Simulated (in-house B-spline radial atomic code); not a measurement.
Ionisation energies along the 36-electron series, configuration [Ar] 3d10 4s2 4p6, as differences of self-consistent energies. Dirac energy differences include first-order Breit, QED and recoil terms. NIST's values go from ground level to ground level; the uncertainty of those that are theory runs from under 0.1 % in few-electron ions to several per cent in heavy many-electron ones. Computed with a radial B-spline atomic code at the basis-set limit: Dirac-Hartree-Fock, average of the configuration, finite nuclei.

| ion | configuration after | ionisation energy (eV) | IE/(q+1)² (eV) | Breit and QED recoil part (eV) | tabulated value (eV) | computed minus tabulated (eV) |
| --- | --- | --- | --- | --- | --- | --- |
| Re39+ | [Ar] 3d10 4s2 4p5 | 1945.3 | 1.2158 | -2.0637 | 1912 | 33 |
| Os40+ | [Ar] 3d10 4s2 4p5 | 2032.4 | 1.209 | -2.195 | 1996 | 36 |
| Ir41+ | [Ar] 3d10 4s2 4p5 | 2121.5 | 1.2027 | -2.3321 | 2083 | 38 |
| Pt42+ | [Ar] 3d10 4s2 4p5 | 2212.6 | 1.1966 | -2.4752 | 2171 | 42 |
| Au43+ | [Ar] 3d10 4s2 4p5 | 2305.7 | 1.1909 | -2.6243 | 2261 | 45 |
| Hg44+ | [Ar] 3d10 4s2 4p5 | ? | ? | ? | ? | ? |
| Tl45+ | [Ar] 3d10 4s2 4p5 | 2497.8 | 1.1805 | -2.9417 | 2447 | 51 |
| Pb46+ | [Ar] 3d10 4s2 4p5 | 2597.0 | 1.1756 | -3.1103 | 2543 | 54 |
| Bi47+ | [Ar] 3d10 4s2 4p5 | 2698.1 | 1.1711 | -3.2858 | 2641 | 57 |
| Po48+ | [Ar] 3d10 4s2 4p5 | 2801.4 | 1.1668 | -3.4684 | 2740 | 61 |
| At49+ | [Ar] 3d10 4s2 4p5 | 2906.7 | 1.1627 | -3.6584 | 2841 | 66 |
| Rn50+ | [Ar] 3d10 4s2 4p5 | ? | ? | ? | ? | ? |
| Fr51+ | [Ar] 3d10 4s2 4p5 | ? | ? | ? | ? | ? |
| Ra52+ | [Ar] 3d10 4s2 4p5 | 3235.2 | 1.1517 | -4.2741 | 3155 | 80 |
| Ac53+ | [Ar] 3d10 4s2 4p5 | 3349.0 | 1.1485 | -4.4955 | 3264 | 85 |
| Th54+ | [Ar] 3d10 4s2 4p5 | 3464.9 | 1.1454 | -4.7255 | 3375 | 90 |
| Pa55+ | [Ar] 3d10 4s2 4p5 | 3583.0 | 1.1425 | -4.9642 | 3488 | 95 |
| U56+ | [Ar] 3d10 4s2 4p5 | 3703.3 | 1.1398 | -5.212 | 3602 | 101 |

Task: Fill in the row of Hg44+.

Result: ionisation energy (eV): 2400.7; IE/(q+1)² (eV): 1.1855; Breit and QED recoil part (eV): -2.7797; tabulated value (eV): 2354; computed minus tabulated (eV): 47.

Task: Fill in the row of Rn50+.

Result: ionisation energy (eV): 3014.1; IE/(q+1)² (eV): 1.1588; Breit and QED recoil part (eV): -3.8557; tabulated value (eV): 2944; computed minus tabulated (eV): 70.

Task: Fill in the row of Fr51+.

Result: ionisation energy (eV): 3123.6; IE/(q+1)² (eV): 1.1552; Breit and QED recoil part (eV): -4.0609; tabulated value (eV): 3049; computed minus tabulated (eV): 75.

Where a p, d or f electron is removed, the computed value is a mean over both j, so part of the spin-orbit splitting enters the gap to the tabulated one, beside averaging over terms, missing correlation and the tabulated value's own uncertainty.

Timing: 36 timed runs behind this took 0.39 to 1.2 s of wall time each (median 0.59 s), on one thread (processor not recorded).
